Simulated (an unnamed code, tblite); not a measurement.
Cost and result up the ladder for (Cl2Ga-mu-NMe2)2 (C4H12Cl4Ga2N2) (24 atoms). The state is a singlet with charge 0. Geometry: r2SCAN-D4/def2-SVP.

Cartesian coordinates in Å:
```
Ga 1.323 -0.293 -0.428
Cl 3.021 0.156 0.832
Cl 1.691 -1.199 -2.355
N -0.095 -1.282 0.585
C -0.590 -2.489 -0.110
C 0.285 -1.611 1.975
Ga -1.320 0.296 0.434
Cl -3.025 -0.149 -0.818
Cl -1.677 1.201 2.364
N 0.095 1.282 -0.584
C 0.589 2.494 0.104
C -0.287 1.604 -1.975
H -1.475 -2.893 0.410
H -0.874 -2.250 -1.144
H 0.194 -3.264 -0.135
H -0.587 -2.001 2.527
H 1.081 -2.374 1.983
H 0.655 -0.718 2.496
H 1.473 2.896 -0.418
H -0.196 3.268 0.124
H 0.874 2.261 1.139
H -0.655 0.707 -2.491
H -1.086 2.364 -1.986
H 0.583 1.993 -2.530
```

The unnamed code on 2 threads of AMD EPYC 7R13 on a shared host and a share (18 GiB) of an NVIDIA H100 80GB HBM3; xTB runs through tblite. Times are rough, summed over both states, and most runs start from the orbitals of an earlier one. r2SCAN0-D4/def2-TZVP serves as the yardstick here, not as an exact answer. The other state is a doublet.

The xTB rows come from tblite. Single mean-field runs in def2-TZVP are fitted with def2-universal-jkfit.

Raw xTB energies of ions are shifted by several eV.

```csv
level,functions,wall time
GFN2-xTB,90,-
GFN1-xTB,102,-
PBE-D4/def2-TZVP,502,22 s
PBE0-D4/def2-TZVP,502,26 s
r2SCAN0-D4/def2-TZVP (with forces),502,26 s
```

Estimate what each level gives for the vertical IE (eV).


```tsv
level	vertical IE (eV)	difference from r2SCAN0-D4/def2-TZVP (eV)
GFN2-xTB	13.41	3.44
GFN1-xTB	13.35	3.38
PBE-D4/def2-TZVP	9.23	-0.74
PBE0-D4/def2-TZVP	9.85	-0.11
r2SCAN0-D4/def2-TZVP (with forces)	9.97	0.00
```
